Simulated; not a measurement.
Nudged elastic band run: H$_{6}$C$_{16}$F

Input file:

```yaml
crystal:
  lattice:
    - [5.048742, 0.0, 0.0]
    - [2.524371, 4.372339, 0.0]
    - [0.0, 0.0, 17.776426]
  atoms:
    - { symbol: H, position: [0.1666667, 0.1666667, 0.0562543] }
    - { symbol: H, position: [0.6666667, 0.1666667, 0.0562543] }
    - { symbol: H, position: [0.1666667, 0.6666667, 0.0562543] }
    - { symbol: H, position: [0.6666667, 0.6666667, 0.0562543] }
    - { symbol: C, position: [0.1666667, 0.1666667, 0.118134] }
    - { symbol: C, position: [0.6666667, 0.1666667, 0.118134] }
    - { symbol: C, position: [0.1666667, 0.6666667, 0.118134] }
    - { symbol: C, position: [0.6666667, 0.6666667, 0.118134] }
    - { symbol: C, position: [-0.1666667, 0.3333333, 0.147121] }
    - { symbol: C, position: [0.3333333, 0.3333333, 0.147121] }
    - { symbol: C, position: [-0.1666667, 0.8333333, 0.147121] }
    - { symbol: C, position: [0.3333333, 0.8333333, 0.147121] }
    - { symbol: C, position: [-0.16652401, 0.33304781, 0.23540015] }
    - { symbol: C, position: [0.33265505, 0.33468965, 0.23474144] }
    - { symbol: C, position: [-0.1653385, 0.83318701, 0.23547173] }
    - { symbol: C, position: [0.33215138, 0.83318701, 0.23547178] }
    - { symbol: C, position: [-0.00049239, 0.00098452, 0.25644051], spin: 0.32 }
    - { symbol: C, position: [0.49940348, 0.00119317, 0.26188167] }
    - { symbol: C, position: [0.00068741, 0.49917605, 0.2630584] }
    - { symbol: C, position: [0.50013626, 0.49917605, 0.26305841] }
    - { symbol: H, position: [0.00206239, 0.49828144, 0.32491056] }
    - { symbol: H, position: [0.49965539, 0.49828194, 0.32491056] }
    - { symbol: F, position: [0.4991687, 1.00166419, 0.3417048] }
magnetization:
  spin_polarized: true
basis:
  ecutwfc: 420.0
kpoints:
  mp_grid: { grid: [3, 3, 1] }
hamiltonian:
  xc: pbe
  pseudopotentials: { kind: paw, paw: { folder: soft_1 } }
scf:
  occupations: { method: gaussian, width: 0.02 }
  lower_state_search: "off"
neb:
  images: 5
  f_tol: 0.03
  initial_path: idpp
  max_iterations: 38
  constraints: [{ sites: [0, 1, 2, 3, 4, 5, 6, 7, 8, 9, 10, 11] }]
  final_atoms:
    - { symbol: H, position: [0.16666668, 0.16666667, 0.05625428] }
    - { symbol: H, position: [0.66666673, 0.16666667, 0.05625428] }
    - { symbol: H, position: [0.16666669, 0.6666667, 0.05625428] }
    - { symbol: H, position: [0.66666673, 0.6666667, 0.05625428] }
    - { symbol: C, position: [0.16666668, 0.16666667, 0.11813398] }
    - { symbol: C, position: [0.66666673, 0.16666667, 0.11813398] }
    - { symbol: C, position: [0.16666669, 0.6666667, 0.11813398] }
    - { symbol: C, position: [0.66666673, 0.6666667, 0.11813398] }
    - { symbol: C, position: [-0.16666667, 0.33333335, 0.14712097] }
    - { symbol: C, position: [0.33333337, 0.33333335, 0.14712097] }
    - { symbol: C, position: [-0.16666666, 0.83333337, 0.14712097] }
    - { symbol: C, position: [0.33333338, 0.83333337, 0.14712097] }
    - { symbol: C, position: [-0.1673581, 0.3346944, 0.2347443] }
    - { symbol: C, position: [0.33349055, 0.33298638, 0.23541842] }
    - { symbol: C, position: [-0.16778809, 0.83313314, 0.23545565] }
    - { symbol: C, position: [0.3346605, 0.83312298, 0.23547239] }
    - { symbol: C, position: [-0.00057048, 0.00115637, 0.26188122] }
    - { symbol: C, position: [0.49951778, 0.00096429, 0.25642846] }
    - { symbol: C, position: [0.00015474, 0.4991137, 0.26306093] }
    - { symbol: C, position: [0.50070424, 0.49909638, 0.26307088] }
    - { symbol: H, position: [-0.00079037, 0.49878152, 0.32491612] }
    - { symbol: H, position: [0.50199472, 0.49860111, 0.32492772] }
    - { symbol: F, position: [0.99918774, 1.0016577, 0.34170634] }
  order_check: true
```

Run as:

```bash
$ dft run input.yaml --threads 2 --pin off --max-ram 5120MiB --backend cpu --events-out ev --progress --plain --runs-dir out
```

Output, in part (warnings, iteration lines):

```
NEB end point (image 0): max|allowed force component| = 1.260e-2 eV/Å (the criterion of neb.relax_end_points is 1.000e-2)
NEB end point (image 6): max|allowed force component| = 4.835e-3 eV/Å (the criterion of neb.relax_end_points is 1.000e-2)
NEB iter   1: max|band force component| = 1.980e0 eV/Å  barrier→ = 2.7378 eV  barrier← = 2.7378 eV  Δτ_max = 0.2000 Å  (90 SCF iters)
NEB iter   2: max|band force component| = 2.165e0 eV/Å  barrier→ = 2.4393 eV  barrier← = 2.4394 eV  Δτ_max = 0.1018 Å  (51 SCF iters)
NEB iter   3: max|band force component| = 5.372e-1 eV/Å  barrier→ = 2.3978 eV  barrier← = 2.3978 eV  Δτ_max = 0.0575 Å  (47 SCF iters)
NEB iter   4: max|band force component| = 2.092e-1 eV/Å  barrier→ = 2.3958 eV  barrier← = 2.3958 eV  CI = image 3  Δτ_max = 0.0640 Å  (46 SCF iters)
NEB iter   5: max|band force component| = 2.180e-1 eV/Å  barrier→ = 2.3964 eV  barrier← = 2.3964 eV  CI = image 3  Δτ_max = 0.0319 Å  (45 SCF iters)
NEB iter   6: max|band force component| = 4.820e-2 eV/Å  barrier→ = 2.3909 eV  barrier← = 2.3909 eV  CI = image 3  Δτ_max = 0.0024 Å  (40 SCF iters)
NEB iter   7: max|band force component| = 2.469e-2 eV/Å  barrier→ = 2.3907 eV  barrier← = 2.3908 eV  CI = image 3  Δτ_max = 0.0000 Å  (436 SCF iters)
```

The forces met the threshold. Neighbouring images differ by up to 1.2 eV, so the band resolves the path poorly. By the program's own check the climbing image is a first-order saddle point (lowest curvatures found: -8.46 and 2.28 eV/Å²). Limits of this set-up: coarse k mesh, thin slab, slab without dipole correction.

Final band (atoms are numbered from 1 in the order of the input):

```json
{"image": "0", "path coordinate (Å)": "0.00", "energy (eV)": "0.00", "C18–F23 (Å)": "1.42", "C17–F23 (Å)": "2.94"}
{"image": "1", "path coordinate (Å)": "0.46", "energy (eV)": "0.37", "C18–F23 (Å)": "1.47", "C17–F23 (Å)": "2.64"}
{"image": "2", "path coordinate (Å)": "0.91", "energy (eV)": "1.61", "C18–F23 (Å)": "1.79", "C17–F23 (Å)": "2.40"}
{"image": "3", "path coordinate (Å)": "1.37", "energy (eV)": "2.39", "C18–F23 (Å)": "2.24", "C17–F23 (Å)": "2.24"}
{"image": "4", "path coordinate (Å)": "1.83", "energy (eV)": "1.61", "C18–F23 (Å)": "2.40", "C17–F23 (Å)": "1.79"}
{"image": "5", "path coordinate (Å)": "2.29", "energy (eV)": "0.37", "C18–F23 (Å)": "2.64", "C17–F23 (Å)": "1.47"}
{"image": "6", "path coordinate (Å)": "2.74", "energy (eV)": "0.00", "C18–F23 (Å)": "2.94", "C17–F23 (Å)": "1.42"}
```

Run time: 18 min on 2 threads of Arm Neoverse V1, with other jobs on the host, peak memory 1.7 GiB.
